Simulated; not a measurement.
Reactions of `C[SiH2]C(Cl)Cl`.

Gas-phase electronic energies from the program, PBE0-D4/def2-TZVP geometries. CCSD(T)/CBS is the MP2 limit (def2-TZVPP, def2-QZVPP) plus CCSD(T) − MP2 in def2-TZVPP, frozen cores. This one scheme is used for every species. Functionals use def2-TZVPP. Elements past krypton have def2 core potentials. For Ge, Sn outer-core shells are correlated without core-valence functions, which leaves a few kJ/mol of doubt a bond. Scalar relativity is left out up to krypton. One conformer a species, not always the lowest.

```csv
reaction,CCSD/CBS(def2) (kJ/mol),PBE0-D4 (kJ/mol),r2SCAN-D4 (kJ/mol),CCSD(T)/CBS(def2) (kJ/mol)
`C[SiH2]C(Cl)Cl` + CH₃OH → `CO[SiH2]C` + `ClCCl`,-98,-89,-95,-94
`C[SiH2]C(Cl)Cl` + `NBF` → `C[SiH2]B(N)F` + `ClCCl`,24,17,21,25
`C[SiH2]C(Cl)Cl` + `CBN` → `CBN[SiH2]C` + `ClCCl`,-48,-41,-43,-45
`C[SiH2]C(Cl)Cl` + `C[SiH2]F` → `C[SiH2]C[SiH2]F` + `ClCCl`,-8,-9,-7,-7
`C[SiH2]C(Cl)Cl` + H₂ → `ClCCl` + `C[SiH3]`,-27,-23,-20,-20
`C[SiH2]C(Cl)Cl` + `C[NH][AlH][SH]` → `C[N](C)[AlH][SH]` + `[SiH3]C(Cl)Cl`,79,78,80,78
`C[SiH2]C(Cl)Cl` + `[SH][SnH3]` → `C[SiH2][SnH2][SH]` + `ClCCl`,-37,-40,-35,-36
`C[SiH2]C(Cl)Cl` + `C[O][GeH]([F])[SH]` → `C[O][GeH]([F])[S]C` + `[SiH3]C(Cl)Cl`,61,62,64,61
`C[SiH2]C(Cl)Cl` + `C=NC` → `C=NC[SiH2]C` + `ClCCl`,4,2,3,5
```

Largest T1 diagnostic: 0.012, for `[SH][SnH3]`.

Wall times of runs on species here (2 to 15 atoms): PBE0-D4/def2-TZVPP single point (21 runs), 0.05 to 16 s each on 2 to 4 threads, plus one NVIDIA H100 GPU for 2 of the runs; PBE0-D4/def2-TZVP vibrational analysis (15 runs), 0.15 s to 5.3 min each on 2 to 4 threads. They ran on various AMD EPYC, Arm Neoverse and Intel Xeon processors (where recorded). Some hosts and some GPUs were shared, and the program was a development build.
